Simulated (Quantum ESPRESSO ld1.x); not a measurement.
Am I, configuration [Rn] 5f6 6d1 7s2 (not the ground configuration). Calculated with ld1.x of Quantum ESPRESSO 7.5: scalar-relativistic Kohn-Sham, LDA (Slater exchange, Perdew-Wang correlation), spin-polarised, spherical densities, point nucleus; open shells are filled with parallel spins first.

Unscreened Slater integrals over Kohn-Sham orbitals (cm^-1). They are taken over the spin-up orbitals.

\begin{tabular}{lr}
integral & value \\ \hline
F0(6d,6d) & 65461 \\
F2(6d,6d) & 33037 \\
F4(6d,6d) & 21436 \\
F0(6d,7s) & 57045 \\
G2(6d,7s) & 23049 \\
F0(6d,5f) & 83800 \\
F2(6d,5f) & 25372 \\
F4(6d,5f) & 13175 \\
G1(6d,5f) & 14944 \\
G3(6d,5f) & 10839 \\
G5(6d,5f) & 8063.6 \\
F0(6d,6p) & 80484 \\
F2(6d,6p) & 34733 \\
G1(6d,6p) & 35800 \\
G3(6d,6p) & 22224 \\
F0(7s,7s) & 52368 \\
F0(7s,5f) & 66458 \\
G3(7s,5f) & 3895.6 \\
F0(7s,6p) & 64671 \\
G1(7s,6p) & 6191.0 \\
F0(5f,5f) & 158440 \\
F2(5f,5f) & 77866 \\
F4(5f,5f) & 50522 \\
F6(5f,5f) & 36973 \\
F0(5f,6p) & 129420 \\
F2(5f,6p) & 58096 \\
G2(5f,6p) & 39708 \\
G4(5f,6p) & 29034 \\
F0(6p,6p) & 115970 \\
F2(6p,6p) & 63183 \\
\end{tabular}

Derived for the open shells (J is the average intra-shell exchange parameter used in DFT+U). 5f: F4/F2 = 0.649, F6/F2 = 0.475, J = (286 F2 + 195 F4 + 250 F6)/6435 = 6428 cm^-1. 6d: Racah B = F2/49 - 5 F4/441 = 431.2 cm^-1, C = 35 F4/441 = 1701 cm^-1, C/B = 3.95, F4/F2 = 0.649, J = (F2 + F4)/14 = 3891 cm^-1.

Cost: the run behind this took 2 s of wall time on one thread (processor not recorded).
